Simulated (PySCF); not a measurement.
# Frontier orbitals and the lowest excitations

Species: C₂H₆BFO₃.
SMILES with atom numbers: `[CH3:1][C@@H:2]([F:3])[O:4][B:5]([OH:6])[OH:7]` (hydrogens: H8, H9, H10 on C1; H11 on C2; H12 on O6; H13 on O7)

Geometry (PBE0-D3(BJ)/def2-SVP, Å), atoms numbered from 1 in this order:
```xyz
13
C2H6BFO3 angstrom
C     -1.9087    0.0291    0.8079
C     -0.7784   -0.4103   -0.0808
F     -1.2435   -0.5409   -1.3660
O      0.2206    0.5465   -0.0768
B      1.5233    0.2268   -0.3749
O      2.4202    1.2324   -0.5628
O      1.9093   -1.0725   -0.4541
H     -2.2740    1.0095    0.4705
H     -1.5639    0.1168    1.8475
H     -2.7310   -0.6979    0.7637
H     -0.3690   -1.3936    0.2084
H      1.9966    2.0949   -0.5066
H      2.8418   -1.1533   -0.6749
```

The calculation used TDDFT B3LYP/def2-SVPD, vertical, gas phase, core orbitals frozen in the response (PySCF 2.14.0, density-fitted response routines).

Frontier orbitals with the atoms that hold most of them (Löwdin shares over 4%, at most four atoms; ? is withheld):

```tsv
orbital	ε (eV)	atoms
LUMO+2	0.81	C1 27%, H9 14%, H10 13%, C2 8%
LUMO+1	0.66	O6 29%, O7 22%, H13 14%, H12 13%
LUMO	-0.33	B5 45%, O7 13%, O6 12%, H13 8%
HOMO	?	?
HOMO-1	-9.22	?
HOMO-2	-9.39	O7 49%, O6 35%, B5 8%
HOMO-3	-10.19	F3 37%, O6 19%, O4 14%, C1 11%
```

Give the leading atoms of the HOMO-1.

O4 (bonded to B and C) 51%; O6 (bonded to B and H) 19%; F3 (bonded to C) 9%; B5 (bonded to 3 O) 6%. By element: oxygen 70% or more, fluorine 9%, boron 6%.

Which atoms hold the HOMO, and with what shares?

O4 (bonded to B and C) 27%; C2 (bonded to C, F, O and H) 20%; F3 (bonded to C) 20%; H11 (bonded to C) 13%.

What is the HOMO energy, and the HOMO–LUMO gap?

ε(HOMO) = -8.99 eV; the gap is 8.66 eV (0.3184 hartree).

The HOMO–LUMO gap is 8.66 eV. Where does the response calculation put the lowest singlet, and from which orbitals?

S1 is at 7.86 eV (f = 0.0065), 0.81 eV below the gap, made of HOMO→LUMO (71%), HOMO-1→LUMO (18%), HOMO-2→LUMO (10%). Without the coupling terms of the response equations the lowest excitation would equal the gap.

Next come S2 at 7.96 eV (f 0.0030), HOMO-1→LUMO (46%), HOMO→LUMO (28%), HOMO-2→LUMO (25%); S3 at 8.00 eV (f 0.0014), HOMO-2→LUMO (63%), HOMO-1→LUMO (34%); S4 at 8.84 eV (f 0.024), HOMO→LUMO+1 (55%), HOMO→LUMO+2 (17%), HOMO-1→LUMO+1 (12%); S5 at 8.91 eV (f 0.038), HOMO→LUMO+2 (45%), HOMO-2→LUMO+1 (26%), HOMO-1→LUMO+1 (16%).

One conformer stands for the species.

The TDDFT B3LYP/def2-SVPD run behind this (13 atoms in its input) took 3.8 min on one thread (processor not recorded).
